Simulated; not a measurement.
Species: U LXXVI. Configuration: [Ne] 3s2 3p5. Calculated with a radial shooting solver on a logarithmic mesh with Libxc functionals: scalar-relativistic Kohn-Sham, PBE, spin-polarised, spherical densities, finite nucleus; open shells are filled with parallel spins first (spin-orbit coupling, left out, can overturn this in heavy ions); Fermi nuclear charge, rms radius 5.8571 fm.

Normalised radial functions P(r) = r R(r), r in bohr:

```
   r/bohr * 2s down, o 3p down (the largest magnitude, 4.35, reaches the edge; | marks zero, & curves that meet)
 0.000547                             o    *
0.0007532                             o     *
 0.001037                             o      *
 0.001429                             o        *
 0.001967                             o          *
 0.002709                             |o           *
 0.003761                             |o            *
 0.005179                             | o            *
 0.007132                             |  o          *
 0.009822                             |    o     *
  0.01353                             |     *o
  0.01863                          *  |        o
  0.02565               *             |          o
  0.03533      *                      |          o
  0.04865  *                          |      o
    0.067      *                    o |
    0.093                &            |
   0.1281           o            *    |
   0.1764              o             *|
   0.2429                      o      *
   0.3345                            o*
   0.4606                             &
```

2s down: eigenvalue -28144 eV, 1 radial node at r = 0.0167 bohr, <r> = 0.0569 bohr, 90 % of the charge inside 0.0887 bohr. 3p down: eigenvalue -10080.4 eV, 1 radial node at r = 0.0633 bohr, <r> = 0.141 bohr, 90 % of the charge inside 0.209 bohr.

The calculation behind this took 0.09 s on one thread (processor not recorded).
